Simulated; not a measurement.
Question: A nucleus of charge 93.5 with 91 electrons, configuration [Rn] 5f5. Calculated with a radial shooting solver on a logarithmic mesh with Libxc functionals: non-relativistic Kohn-Sham, PBE, spin-polarised, spherical densities, point nucleus; open shells are filled with parallel spins first (spin-orbit coupling, left out, can overturn this in heavy ions); relativity is left out, which matters for an element this heavy. Some entries of the table are withheld. Estimate them.

orbital,occ.,eigenvalue (hartree),<r> (bohr)
1s down,1,-3818.421,0.01617
1s up,1,-3818.421,0.01617
2s up,1,-664.8170,0.06764
2s down,1,-664.8155,0.06764
2p up,3,-643.5781,0.05703
2p down,3,-643.5772,0.05703
3s up,1,-168.7860,0.1682
3s down,1,-168.7596,0.1682
3p up,3,-158.3633,0.1594
3p down,3,-158.3391,0.1594
3d up,5,-138.8922,0.1381
3d down,5,-138.8746,0.1381
4s up,1,-43.30698,0.3580
4s down,1,-43.29740,0.3579
4p up,3,-38.47104,0.3571
4p down,3,-38.46073,0.3571
4d up,5,-29.44955,0.3527
4d down,5,-29.43691,0.3527
4f up,7,-16.93473,0.3383
4f down,7,-16.91426,0.3383
5s up,1,-9.92662,0.7374
5s down,1,-9.83219,0.7356
5p up,3,-8.04159,0.7681
5p down,3,-7.94140,0.7660
5d up,5,-4.74231,0.8520
5d down,5,-4.63093,0.8497
6s up,1,-1.97930,1.638
6s down,1,-1.89905,1.662
6p up,3,-1.44932,(1)
6p down,3,-1.38514,(2)
5f up,5,-1.02827,1.225
5f down,0,-0.91754,1.254

Answer: 
(1) 6p up <r> (bohr): 1.829
(2) 6p down <r> (bohr): 1.863

Time and hardware: the calculation behind this needed 0.34 s (wall time) on one thread (processor not recorded).
